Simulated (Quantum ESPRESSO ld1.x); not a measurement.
Values are calculated unless marked as measured or tabulated.
Species: neutral radium. Configuration: [Rn] 7s1 5f1 (not the ground configuration). Level of theory: scalar-relativistic Kohn-Sham, LDA (Slater exchange, Perdew-Wang correlation), spin-polarised, spherical densities, point nucleus; open shells are filled with parallel spins first (ld1.x of Quantum ESPRESSO 7.5).

Unscreened Slater integrals over Kohn-Sham orbitals (hartree). They are taken over the spin-up orbitals.

| integral | value |
|---|---|
| F0(5f,5f) | 0.068996 |
| F2(5f,5f) | 0.027863 |
| F4(5f,5f) | 0.017257 |
| F6(5f,5f) | 0.012407 |
| F0(5f,7s) | 0.099248 |
| G3(5f,7s) | 0.013623 |
| F0(5f,6p) | 0.11517 |
| F2(5f,6p) | 0.024482 |
| G2(5f,6p) | 0.017189 |
| G4(5f,6p) | 0.011546 |
| F0(5f,6s) | 0.11900 |
| G3(5f,6s) | 0.013611 |
| F0(7s,7s) | 0.20663 |
| F0(7s,6p) | 0.25221 |
| G1(7s,6p) | 0.026979 |
| F0(7s,6s) | 0.25867 |
| G0(7s,6s) | 0.010903 |
| F0(6p,6p) | 0.43021 |
| F2(6p,6p) | 0.23393 |
| F0(6p,6s) | 0.47306 |
| G1(6p,6s) | 0.29282 |
| F0(6s,6s) | 0.53808 |

Derived for the open shells (J is the average intra-shell exchange parameter used in DFT+U). 5f: F4/F2 = 0.619, F6/F2 = 0.445, J = (286 F2 + 195 F4 + 250 F6)/6435 = 0.002243 hartree.

Time and hardware: the run behind this took 2.7 s of wall time on one thread (processor not recorded).
